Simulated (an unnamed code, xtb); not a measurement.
**C3H8GeOS: 6 structures ranked**

6 gas-phase structures of C3H8GeOS, from a drawn sample of its isomers (lower ones may exist). Each was relaxed with GFN2-xTB; where two conformers were screened, the lower at r2SCAN-D4/def2-SVP is listed:

A. `C[O][Ge@@H]1[CH2]C[S]1`, a singlet
B. `CC(=O)[CH2][GeH2][SH]`, a singlet
C. `C=C[O][GeH2][S]C`, a singlet
D. `C[C@]1([O][GeH3])CS1`, a singlet
E. `CS/C=C\[O][GeH3]`, a singlet
F. `CC(=S)C[O][GeH3]`, a singlet

Question: Make a reasoned guess at their ranking by r2SCAN-D4/def2-SVP single-point energy.

Answer: Calculated order at r2SCAN-D4/def2-SVP: B (0.0), A (35.3), C (66.5), D (118.6), F (136.1), E (160.1) kJ/mol.

Energies above the lowest of each column, in kJ/mol; the last columns are at PBE0-D3(BJ)/def2-SVP geometries and were run for some of them only (a dash: not run or not comparable):

| structure | GFN2-xTB | HF/STO-3G | r2SCAN-D4/def2-SVP | PBE0-D3(BJ)/def2-SVP | CCSD(T)/def2-SVP + ΔMP2/def2-TZVPP |
| --- | --- | --- | --- | --- | --- |
| B | 0.0 | 52.3 | 0.0 | 0.0 | 0.0 |
| A | 5.2 | 0.0 | 35.3 | 27.3 | 12.8 |
| C | 26.8 | 96.8 | 66.5 | 69.4 | 47.7 |
| D | 23.4 | 120.7 | 118.6 | – | – |
| F | 78.8 | 188.8 | 136.1 | – | – |
| E | 106.6 | 153.2 | 160.1 | – | – |

CCSD(T)/def2-SVP + ΔMP2/def2-TZVPP puts B lowest of those it was run on; HF/STO-3G picks A. Flexible structures stand in one conformer each, not always the lowest. Frequencies (GFN2-xTB) were run for A, B, C alone. The ΔMP2 step shifts differences by up to 24.5 kJ/mol, which makes them less sure. ΔMP2 is the change of the MP2 energy from the smaller to the larger basis.

Over these structures GFN2-xTB departs from r2SCAN-D4/def2-SVP by 22.7 kJ/mol on average once a common shift is removed. The r2SCAN-D4/def2-SVP energy: about 2.4 s on a shared host (unnamed code, xtb 6.7.1).

Hardware used for the timed runs behind this: 4 threads of Arm Neoverse V1. The machines were shared with other jobs. The unnamed code was a development build.
